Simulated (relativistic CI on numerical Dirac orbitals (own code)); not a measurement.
## Electric-dipole lines of Fr⁴⁵⁺

Computed by Dirac-Coulomb-Breit CI, orbitals from a KLI potential per configuration, a model potential for QED, unscaled Slater integrals (own radial code, finite nucleus).

Configuration list (outside the closed core [Ar] 3d10): 4s²4p⁶4d⁶, 4s²4p⁶4d⁵4f, 4s²4p⁵4d⁷, 4s²4p⁴4d⁸, 4s4p⁶4d⁷, 4s4p⁶4d⁶4f, 4p⁶4d⁸, 4s4p⁵4d⁸, 4s²4p⁶4d⁵5s, 4s²4p⁶4d⁵5d, 4s²4p⁴4d⁷5s, 4s²4p⁶4d⁴5s², 4s4p⁶4d⁶5s, 4s²4p⁶4d⁵6s, 4p⁶4d⁷5s, 4p⁶4d⁷5p. Levels of other configurations are missing.

| λ vac (nm) | Lower | Upper | A (s⁻¹) | gf | Branching (%) |
| --- | --- | --- | --- | --- | --- |
| 4.3733 | 4s²4p⁶4d⁶ ⁵D4 [5] | 4s²4p⁶4d⁵4f ⁵F°5 [161] | 6.68e+10 | 2.11e-01 | 15.6 |
| 4.4149 | 4s²4p⁶4d⁶ ⁵D4 [5] | 4s²4p⁶4d⁵4f ³F°4 [157] | 9.17e+10 | 2.41e-01 | 23.0 |
| 4.4150 | 4s²4p⁶4d⁶ ⁵D3 [4] | 4s²4p⁶4d⁵4f ³F°4 [155] | 2.37e+11 | 6.22e-01 | 65.8 |
| 4.4215 | 4s²4p⁶4d⁶ ⁵D3 [4] | 4s²4p⁶4d⁵4f ³D°3 [152] | 7.51e+10 | 1.54e-01 | 26.4 |
| 4.4218 | 4s²4p⁶4d⁶ ⁵D4 [5] | 4s²4p⁶4d⁵4f ⁵G°5 [156] | 5.10e+10 | 1.64e-01 | 17.4 |
| 4.4234 | 4s²4p⁶4d⁶ ¹G4 [14] | 4s²4p⁶4d⁵4f ³H°4 [197] | 8.97e+10 | 2.37e-01 | 50.7 |
| 4.4294 | 4s²4p⁶4d⁶ ⁵D4 [5] | 4s²4p⁶4d⁵4f ³F°4 [155] | 7.20e+10 | 1.91e-01 | 20.0 |
| 4.4318 | 4s²4p⁶4d⁶ ⁵D3 [4] | 4s²4p⁶4d⁵4f ³F°4 [149] | 5.78e+10 | 1.53e-01 | 27.4 |
| 4.4359 | 4s²4p⁶4d⁶ ⁵D4 [5] | 4s²4p⁶4d⁵4f ³D°3 [152] | 1.83e+11 | 3.78e-01 | 64.5 |
| 4.4400 | 4s²4p⁶4d⁶ ³G5 [7] | 4s²4p⁶4d⁵4f ³I°6 [163] | 1.21e+11 | 4.63e-01 | 40.5 |
| 4.4448 | 4s²4p⁶4d⁶ ³G5 [7] | 4s²4p⁶4d⁵4f ⁵F°5 [161] | 1.64e+11 | 5.35e-01 | 38.2 |
| 4.4476 | 4s²4p⁶4d⁶ ³H6 [8] | 4s²4p⁶4d⁵4f ³I°6 [163] | 1.76e+11 | 6.80e-01 | 59.2 |
| 4.4524 | 4s²4p⁶4d⁶ ³H6 [8] | 4s²4p⁶4d⁵4f ⁵F°5 [161] | 1.83e+11 | 5.99e-01 | 42.6 |
| 4.4532 | 4s²4p⁶4d⁶ ⁵D4 [5] | 4s²4p⁶4d⁵4f ³G°5 [147] | 4.31e+10 | 1.41e-01 | 42.4 |
| 4.4539 | 4s²4p⁶4d⁶ ³F3 [15] | 4s²4p⁶4d⁵4f ³G°3 [194] | 1.99e+11 | 4.14e-01 | 74.8 |
| 4.4608 | 4s²4p⁶4d⁶ ³F3 [15] | 4s²4p⁶4d⁵4f ³F°2 [192] | 1.71e+11 | 2.55e-01 | 81.5 |
| 4.4651 | 4s²4p⁶4d⁶ ³F2 [9] | 4s²4p⁶4d⁵4f ³D°2 [168] | 1.65e+11 | 2.47e-01 | 57.9 |
| 4.4743 | 4s²4p⁶4d⁶ ⁵D1 [6] | 4s²4p⁶4d⁵4f ⁵F°1 [146] | 2.03e+11 | 1.83e-01 | 67.4 |
| 4.4855 | 4s²4p⁶4d⁶ ³D3 [10] | 4s²4p⁶4d⁵4f ⁵F°2 [166] | 2.61e+11 | 3.93e-01 | 81.2 |
| 4.4877 | 4s²4p⁶4d⁶ ³G5 [7] | 4s²4p⁶4d⁵4f ³F°4 [157] | 2.60e+11 | 7.07e-01 | 65.1 |
| 4.4918 | 4s²4p⁶4d⁶ ¹G4 [14] | 4s²4p⁶4d⁵4f ³G°3 [180] | 1.95e+11 | 4.12e-01 | 64.3 |
| 4.4920 | 4s²4p⁶4d⁶ ³D3 [10] | 4s²4p⁶4d⁵4f ³H°4 [165] | 2.07e+11 | 5.64e-01 | 73.1 |
| 4.4938 | 4s²4p⁶4d⁶ ⁵D1 [6] | 4s²4p⁶4d⁵4f ⁵F°2 [142] | 1.58e+11 | 2.39e-01 | 66.0 |
| 4.4964 | 4s²4p⁶4d⁶ ⁵D4 [5] | 4s²4p⁶4d⁵4f ³G°5 [140] | 1.04e+11 | 3.45e-01 | 43.8 |
| 4.4989 | 4s²4p⁶4d⁶ ¹G4 [14] | 4s²4p⁶4d⁵4f ³I°5 [178] | 1.92e+11 | 6.42e-01 | 87.0 |
| 4.5027 | 4s²4p⁶4d⁶ ³H6 [8] | 4s²4p⁶4d⁵4f ⁵G°5 [156] | 2.00e+11 | 6.67e-01 | 68.2 |
| 4.5053 | 4s²4p⁶4d⁶ ³F4 [1] | 4s²4p⁶4d⁵4f ³G°5 [54] | 2.10e+11 | 7.02e-01 | 99.6 |
| 4.5081 | 4s²4p⁶4d⁶ ³F2 [9] | 4s²4p⁶4d⁵4f ³G°3 [159] | 8.58e+10 | 1.83e-01 | 68.0 |
| 4.5096 | 4s²4p⁶4d⁶ ³D3 [10] | 4s²4p⁶4d⁵4f ¹F°3 [160] | 2.40e+11 | 5.12e-01 | 77.7 |
| 4.5187 | 4s²4p⁶4d⁶ ⁵D4 [5] | 4s²4p⁶4d⁵4f ³H°4 [135] | 7.46e+10 | 2.06e-01 | 56.9 |
| 4.5191 | 4s²4p⁶4d⁶ ³H6 [8] | 4s²4p⁶4d⁵4f ³K°7 [150] | 2.22e+11 | 1.02e+00 | 100.0 |
| 4.5202 | 4s²4p⁶4d⁶ ³G5 [7] | 4s²4p⁶4d⁵4f ³F°4 [149] | 1.17e+11 | 3.22e-01 | 55.4 |
| 4.5290 | 4s²4p⁶4d⁶ ³G5 [7] | 4s²4p⁶4d⁵4f ³I°6 [145] | 1.08e+11 | 4.32e-01 | 51.7 |
| 4.5308 | 4s²4p⁶4d⁶ ⁵D3 [4] | 4s²4p⁶4d⁵4f ³P°2 [130] | 1.28e+11 | 1.97e-01 | 83.4 |
| 4.5366 | 4s²4p⁶4d⁶ ³P0 [3] | 4s²4p⁶4d⁵4f ³D°1 [58] | 1.59e+11 | 1.47e-01 | 91.1 |
| 4.5369 | 4s²4p⁶4d⁶ ³H6 [8] | 4s²4p⁶4d⁵4f ³I°6 [145] | 9.96e+10 | 4.00e-01 | 47.7 |
| 4.5393 | 4s²4p⁶4d⁶ ⁵D4 [5] | 4s²4p⁶4d⁵4f ³H°4 [132] | 5.61e+10 | 1.56e-01 | 55.5 |
| 4.5432 | 4s²4p⁶4d⁶ ³P2 [2] | 4s²4p⁶4d⁵4f ³G°3 [57] | 1.95e+11 | 4.22e-01 | 94.4 |
| 4.5453 | 4s²4p⁶4d⁶ ³P2 [2] | 4s²4p⁶4d⁵4f ³D°2 [56] | 2.08e+11 | 3.21e-01 | 98.1 |
| 4.5551 | 4s²4p⁶4d⁶ ⁵D3 [4] | 4s²4p⁵4d⁷ ⁵D°3 [127] | 5.50e+10 | 1.20e-01 | 27.8 |
| 4.5704 | 4s²4p⁶4d⁶ ⁵D4 [5] | 4s²4p⁵4d⁷ ⁵D°3 [127] | 9.00e+10 | 1.97e-01 | 45.6 |
| 4.5720 | 4s²4p⁶4d⁶ ³G5 [7] | 4s²4p⁶4d⁵4f ³G°5 [140] | 8.29e+10 | 2.86e-01 | 35.1 |
| 4.5774 | 4s²4p⁶4d⁶ ³F4 [1] | 4s²4p⁶4d⁵4f ³F°4 [51] | 2.29e+11 | 6.46e-01 | 97.4 |
| 4.5938 | 4s²4p⁶4d⁶ ³P2 [2] | 4s²4p⁵4d⁷ ³P°1 [53] | 2.41e+11 | 2.29e-01 | 91.1 |
| 4.5969 | 4s²4p⁶4d⁶ ³F4 [1] | 4s²4p⁵4d⁷ ³D°3 [50] | 2.87e+11 | 6.37e-01 | 92.2 |

Terms are leading LS components. Brackets give the number of a level in order of energy, since labels repeat. The list gives strong lines, with weight on those to low levels, without lines whose two gauges differ by over a factor of 2.5, among the lowest 200 of 2810 levels, so that lines to higher ones, which can be the strongest, are missing. Levels whose partners in the same complex of configurations lie outside the list can be far off, and so can their lines. Rates are taken at the computed energies, electric ones in the length gauge.

At this charge energies of transitions that change n are usually good to better than 1 %, and those within a shell (Δn = 0) to a few per cent.

LS names give the leading component of a level, which can be under half, so a name can repeat, a term be missing and a line seem to break the LS rules.

Run time: the calculation behind this took 2.3 s of wall time on one thread (processor not recorded).
